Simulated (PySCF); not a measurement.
Species: 4-ethyl-1,3-dioxolan-2-one, C5H8O3.
Cartesian coordinates in Å at the PBE0-D3(BJ)/def2-SVP level; atoms count from 1:
```
atom  x, y, z in Å
C1     2.137    0.528   -0.327
C2     0.865   -0.131   -0.830
C3    -0.086   -0.528    0.285
C4    -1.447   -1.028   -0.206
O5    -2.264    0.121   -0.111
C6    -1.692    1.027    0.709
O7    -2.201    2.036    1.070
O8    -0.457    0.613    1.055
H9     1.904    1.436    0.247
H10    2.703   -0.149    0.333
H11    2.795    0.809   -1.162
H12    0.327    0.542   -1.520
H13    1.100   -1.042   -1.407
H14    0.399   -1.242    0.968
H15   -1.862   -1.827    0.431
H16   -1.427   -1.375   -1.248
```

Linear response at PBE0/def2-SVPD (PySCF, frozen core in the response, non-relativistic).

Static isotropic polarisability: 67.92 au (10.06 Å³), principal values 56.5, 69.1, 78.2 au.

Q: What is the polarisability at 1064 nm and at the sodium D line?

A: 68.34 au at 1064 nm (+0.6 %), 69.31 au at 589.3 nm (+2.1 %). The rise at 589.3 nm is 3.33 times that at 1064 nm; a pure ω² law gives 3.26. The lowest singlet lies at 174 nm, shorter than both wavelengths.

Q: What is the isotropic C6 coefficient between two such molecules, C6 = (3/π)∫α(iω)² dω?

A: 2192 au (Eh·bohr⁶) by a ten-point quadrature over imaginary frequencies, which is 1310 eV·Å⁶ or 126 J·nm⁶/mol.

Q: Which effective excitation energy ω̄ makes London's formula C6 = (3/4)α²ω̄ exact here?

A: ω̄ = 4·C6/(3α²) = 0.634 Eh = 17.2 eV. A one-pole form α(ω) = α/(1 − ω²/ω̄²) fitted to the 1064 nm value gives 14.9 eV. London's choice of the ionisation energy (10.82 eV, ΔSCF at the same level) gives C6 = 1380 au, 37 % too low.

Q: How many electrons N does the Slater–Kirkwood formula C6 = (3/4)·√N·α^(3/2) need to give this C6?

A: N = (4·C6/3)²/α³ = 27.3; the species has 62 electrons in all.

Q: What n − 1 at the D line would an ideal gas of it have at 273.15 K and 1 atm (2.6868 × 10¹⁹ cm⁻³), by n − 1 = 2π·N·α′?

A: 17.34 × 10⁻⁴, a formal value whether or not that pressure can be reached.

Q: What molar refraction at the D line follows from R = (4π/3)·N_A·α′, with α′ the polarisability volume?

A: α′ = 10.27 Å³ gives R = 25.91 cm³/mol, for isolated, non-vibrating species.

Q: What three-body coefficient follows from the one-pole estimate C9 = (3/4)·α·C6?

A: 112000 au. This is an estimate from the two numbers above, not a computed integral.

Q: How anisotropic is the static polarisability, by Δα² = ½[(α1 − α2)² + (α2 − α3)² + (α3 − α1)²]?

A: Δα = 18.8 au, or 0.28 of the isotropic value.

Q: The lowest 6 singlets have (eV, f): 7.12, 0.000; 7.99, 0.003; 8.04, 0.018; 8.27, 0.026; 8.39, 0.025; 8.53, 0.011. What share of the static polarisability do they carry in the sum over states α = Σ f/ω²?

A: 0.89 au, 1.3 % of α; the largest term, 0.28 au, is that of the state at 8.27 eV. Their oscillator strengths add up to 0.08. Higher states carry the rest.

Rough CPU time on one thread of a shared machine: about 2 min. This is the whole response run at PBE0/def2-SVPD, SCF included.

One conformer stands for the species.

Run times: of two timed runs behind this (TDDFT PBE0/def2-SVPD; inputs of 16 atoms), the shorter took 2.1 min of wall time and the longer 5.3 min, on one thread (processor not recorded).
